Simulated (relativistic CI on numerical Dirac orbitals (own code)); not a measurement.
Am81+: computed level list

These numbers are calculated, not measured: Dirac-Coulomb-Breit CI, KLI orbitals optimised for each configuration, model QED, unscaled Slater integrals (own radial code, finite nucleus).

CI space (outside the closed core [Ne]): 3s2.3p2, 3s2.3p.3d, 3s.3p3, 3s2.3d2, 3p4, 3s.3p2.3d, 3p2.3d2, 3s.3p.3d2, 3p3.3d, 3s2.3d.4s, 3s2.3d.4p, 3s2.3p.4s, 3s.3p.3d.4s, 3p3.4s, 3s2.3p.4p, 3s.3p.3d.4p. Levels of other configurations are missing.

The lowest level is 3s2.3p2 3P_0, with 67 % of that term; Hund's rules for 3s2.3p2 give 3P with J = 0, in agreement.

```tsv
No.	Configuration	Term	J	E (Ry)	%	Next component (%)	jj configuration (%)
1	3s2.3p2	3P	0	0.000	67	32 1S	3p1/2^2 (100)
2	3s2.3p2	3P	1	89.395	100		3p1/2 3p3/2 (100)
3	3s2.3p2	1D	2	90.272	66	34 3P	3p1/2 3p3/2 (100)
4	3s.3p3	3P°	2	108.447	48	24 5S°	3s 3p3/2 (97)
5	3s.3p3	1P°	1	110.784	23	22 3D°	3s 3p3/2 (72)
6	3s2.3p.3d	3F°	2	111.553	74	19 1D°	3p1/2 3d3/2 (98)
7	3s2.3p.3d	3D°	1	116.818	37	23 1P°	3p1/2 3d3/2 (72)
8	3s.3p2.3d	3D	1	131.109	48	34 5F	3s 3p1/2^2 3d3/2 (100)
9	3s.3p2.3d	3D	2	131.911	30	16 3F	3s 3p1/2^2 3d3/2 (99)
10	3s2.3p.3d	3P°	2	132.514	47	35 3D°	3p1/2 3d5/2 (99)
11	3s2.3p.3d	3F°	3	132.760	47	30 1F°	3p1/2 3d5/2 (100)
12	3s.3p2.3d	3D	3	151.636	38	17 5D	3s 3p1/2^2 3d5/2 (100)
13	3s.3p2.3d	3D	2	153.124	26	25 3F	3s 3p1/2^2 3d5/2 (99)
14	3s2.3p2	3P	2	180.500	65	34 1D	3p3/2^2 (99)
15	3s2.3p2	1S	0	182.561	67	32 3P	3p3/2^2 (99)
16	3s.3p3	3D°	2	196.598	49	44 5S°	3s 3p1/2 3p3/2^2 (94)
17	3s.3p3	3D°	3	198.634	95	3 3s2.3p.3d 3F°	3s 3p1/2 3p3/2^2 (95)
18	3s.3p3	3P°	0	199.459	78	21 3s2.3p.3d 3P°	3s 3p1/2 3p3/2^2 (78)
19	3s.3p3	1D°	2	200.764	46	19 3s2.3p.3d 3D°	3s 3p1/2 3p3/2^2 (60)
20	3s.3p3	3P°	1	201.061	25	18 3S°	3s 3p1/2 3p3/2^2 (70)
21	3s.3p3	3P°	1	202.573	33	27 3S°	3s 3p1/2 3p3/2^2 (99)
22	3s2.3p.3d	3F°	3	204.858	48	38 1F°	3p3/2 3d3/2 (95)
23	3s2.3p.3d	3P°	1	205.958	38	28 3D°	3p3/2 3d3/2 (70)
24	3s2.3p.3d	3P°	0	205.967	78	21 3s.3p3 3P°	3p3/2 3d3/2 (78)
25	3s2.3p.3d	3D°	2	206.139	31	30 3s.3p3 1D°	3p3/2 3d3/2 (56)
26	3s.3p2.3d	5F	2	217.587	35	21 3F	3s 3p1/2 3p3/2 3d3/2 (87)
27	3s.3p2.3d	5D	0	218.057	77	16 3P	3s 3p1/2 3p3/2 3d3/2 (97)
28	3s.3p2.3d	5D	1	218.287	48	24 5F	3s 3p1/2 3p3/2 3d3/2 (100)
29	3s.3p2.3d	5F	3	218.908	40	36 3F	3s 3p1/2 3p3/2 3d3/2 (99)
30	3p4	3P	2	220.538	34	17 1D	3p3/2^2 (52)
```

Energies count from the lowest computed level; ° marks odd parity. Filled j subshells are mostly left out of the jj labels.

The mean weight of the leading LS term, summed over parents, in these 30 levels is 51 %, and that of the leading jj configuration (from the same eigenvectors) 89 %, so the LS labels are nominal.

At this charge energies of transitions that change n are usually good to better than 1 %, and those within a shell (Δn = 0) to a few per cent.

LS names give the leading component of a level, which can be under half, so a name can repeat, a term be missing and a line seem to break the LS rules.

The run behind this took 1 s on one thread (processor not recorded).
